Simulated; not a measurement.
A nudged elastic band was laid between two geometries of AlH7O2Si (11 atoms, charge 0, multiplicity 1).

Computed with an electronic-structure code, RKS PBE0-D4/6-31G*.

```
movable images  : 7
climbing image  : yes
spring          : 5.0 eV/Å²
optimiser       : quadratic models (default)
start path      : through a guess of the saddle point
force threshold : 0.05 eV/Å
iteration limit : 60
end points      : relaxed
```

Initial state:

```xyz
11
Properties=species:S:1:pos:R:3
Al -0.264 0.044 0.053
H -0.301 -1.470 0.558
O 1.396 0.782 0.195
H 2.163 0.210 0.316
H -1.148 0.554 -1.167
O -0.474 1.259 1.503
Si 1.098 2.056 1.787
H 2.188 1.297 2.461
H 1.496 3.151 0.871
H 0.524 2.823 2.960
H -1.224 1.596 2.006
```

Final state:

```xyz
11
Properties=species:S:1:pos:R:3
Al 0.137 0.776 -0.207
H -0.782 -1.239 1.587
O 1.611 -0.010 -0.560
H 1.664 -0.633 -1.291
H -1.177 0.542 -1.048
O 0.136 1.902 1.067
Si 0.980 2.691 2.236
H 1.539 1.736 3.238
H 2.112 3.470 1.656
H 0.076 3.642 2.942
H -0.839 -0.576 1.923
```

(1) What changes between the two ends?

(2) Give the energies along the band, and the barrier.

(3) What is the geometry of the highest image?

(4) What are the harmonic wavenumbers there?

## Answers

(1) Bonds broken: Al1–H2, O6–H11. Bonds formed: H2–H11. AlH7O2Si becomes AlH5O2Si + H2.

(2) It converged. The highest image is number 4 of 0 to 8, 0.90 eV above the first end and 1.14 eV above the last; the last end lies 0.24 eV below the first. A vibrational analysis at the climbing image gives one clearly imaginary mode, 1304i cm⁻¹: a first-order saddle point. The orbitals stay closed-shell, which can raise the energy where a bond breaks towards radicals; this wasn't checked here.

```json
{"image": "0", "path coordinate (Å)": "0.00", "energy (eV)": "0.00", "Al1–H2 (Å)": "1.60", "O6–H11 (Å)": "0.96", "H2–H11 (Å)": "3.51"}
{"image": "1", "path coordinate (Å)": "1.09", "energy (eV)": "0.07", "Al1–H2 (Å)": "1.59", "O6–H11 (Å)": "0.96", "H2–H11 (Å)": "3.53"}
{"image": "2", "path coordinate (Å)": "2.17", "energy (eV)": "0.10", "Al1–H2 (Å)": "1.60", "O6–H11 (Å)": "0.97", "H2–H11 (Å)": "2.92"}
{"image": "3", "path coordinate (Å)": "3.26", "energy (eV)": "0.31", "Al1–H2 (Å)": "1.61", "O6–H11 (Å)": "0.97", "H2–H11 (Å)": "2.21"}
{"image": "4", "path coordinate (Å)": "4.34", "energy (eV)": "0.90", "Al1–H2 (Å)": "1.77", "O6–H11 (Å)": "1.20", "H2–H11 (Å)": "1.10"}
{"image": "5", "path coordinate (Å)": "4.91", "energy (eV)": "0.10", "Al1–H2 (Å)": "2.07", "O6–H11 (Å)": "1.80", "H2–H11 (Å)": "0.77"}
{"image": "6", "path coordinate (Å)": "5.48", "energy (eV)": "-0.18", "Al1–H2 (Å)": "2.44", "O6–H11 (Å)": "2.29", "H2–H11 (Å)": "0.75"}
{"image": "7", "path coordinate (Å)": "6.05", "energy (eV)": "-0.24", "Al1–H2 (Å)": "2.77", "O6–H11 (Å)": "2.66", "H2–H11 (Å)": "0.75"}
{"image": "8", "path coordinate (Å)": "6.62", "energy (eV)": "-0.24", "Al1–H2 (Å)": "2.85", "O6–H11 (Å)": "2.80", "H2–H11 (Å)": "0.75"}
```

(3) 
```xyz
11
Properties=species:S:1:pos:R:3
Al -0.046 0.290 -0.028
H -0.706 -0.637 1.322
O 1.641 0.038 -0.218
H 2.012 -0.216 -1.067
H -1.057 0.399 -1.243
O -0.242 1.496 1.385
Si 0.875 2.430 2.237
H 1.837 1.555 2.955
H 1.586 3.306 1.273
H 0.129 3.257 3.220
H -0.573 0.384 1.710
```

(4) 1304i, 56, 100, 147, 206, 287, 431, 496, 595, 655, 707, 726, 735, 848, 852, 946, 962, 1002, 1076, 1269, 1637, 1911, 1968, 2281, 2288, 2296, 3919 cm⁻¹.

Time of the run: 15 min on 1 thread of Arm Neoverse V1, on a shared host, peak memory 0.17 GiB.
